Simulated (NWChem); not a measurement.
```
                     SMILES         formula  geometry optimised at
-  ------------------------  --------------  ---------------------
A  [OH][Zr]([Cl])([Cl])[Cl]         ZrHOCl3          PBE0/def2-SVP
B  [OH][Ti]([Cl])([Cl])[Cl]         TiHOCl3          PBE0/def2-SVP
C               [SiH][SiH3]  Si2H4, singlet          PBE0/def2-SVP
D                    F[C]Cl   CClF, singlet          PBE0/def2-SVP
```

Problem. Rank by lowest singlet excitation energy, lowest first, as NWChem gives it at PBE/def2-SVPD, TDA; def2 core potentials past Kr. Flexible species stand in one conformer each, which need not be the lowest.

Solution. C (1.96 eV), D (3.55 eV), B (3.84 eV), A (5.17 eV)
